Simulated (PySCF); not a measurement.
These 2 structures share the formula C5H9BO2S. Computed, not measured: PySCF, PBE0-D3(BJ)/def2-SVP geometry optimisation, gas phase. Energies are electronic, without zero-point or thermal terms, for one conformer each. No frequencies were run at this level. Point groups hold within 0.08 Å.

Question: Rank from lowest to highest electronic energy at this level (kcal/mol).
A. `[CH3:1][C:2](=[S:3])[C@@H:4]1[CH2:5][CH2:6][O:7][BH:8][O:9]1` with C1–C2–C4–C5 108°, C2–C4–C5–C6 -175°, C4–C5–C6–O7 52°, C5–C6–O7–B8 -26°, C6–O7–B8–O9 -1°
B. `[CH3:1][C:2](=[S:3])[CH:4]1[CH2:5][O:6][BH:7][O:8][CH2:9]1` with C1–C2–C4–C5 121°, C2–C4–C5–O6 177°, C4–C5–O6–B7 -29°, C5–O6–B7–O8 1°, O6–B7–O8–C9 -1°

Answer: A (0.0), B (1.8).

Neighbours under 2.5 kcal/mol apart (CC(=S)[C@@H]1CCOBO1 and CC(=S)C1COBOC1) can change places with a better method, another conformer or zero-point energy.

| SMILES | E (Eh) | E rel (kcal/mol) | dipole (D) | point group | A, B, C (MHz) |
| --- | --- | --- | --- | --- | --- |
| CC(=S)[C@@H]1CCOBO1 | -768.56750 | 0.0 | 1.04 | C1 | 2905, 893.0, 731.3 |
| CC(=S)C1COBOC1 | -768.56458 | 1.8 | 2.86 | – | 2656, 848.7, 842.1 |

How do the relative energies change in single points at PBE0/pcSseg-1 (no added dispersion term) on the same geometries?

```json
{"SMILES": "CC(=S)[C@@H]1CCOBO1", "PBE0-D3(BJ)/def2-SVP (kcal/mol)": "0.0", "PBE0/pcSseg-1 (kcal/mol)": "0.0", "shift": "0.0"}
{"SMILES": "CC(=S)C1COBOC1", "PBE0-D3(BJ)/def2-SVP (kcal/mol)": "1.8", "PBE0/pcSseg-1 (kcal/mol)": "2.4", "shift": "+0.6"}
```

Each column counts from its own lowest isomer. The order is unchanged; the largest shift is 0.6 kcal/mol.

As an exercise, what shares would exp(−E/RT) give at 298.15 K from these electronic energies alone (no entropy, no degeneracies)?

RT = 0.592 kcal/mol: CC(=S)[C@@H]1CCOBO1 95.6 %, CC(=S)C1COBOC1 4.4 %.

Wall time of the runs with 18 atoms in the input: PBE0/pcSseg-1 NMR shielding (2 runs), 76 to 91 s each; PBE0-D3(BJ)/def2-SVP geometry optimisation (2 runs), 4.2 to 5.8 min each. They ran on one thread of Arm Neoverse N1 or Intel Xeon at 2.7 GHz. The times give a sense of scale, and aren't a controlled comparison. The hosts were shared with other jobs.
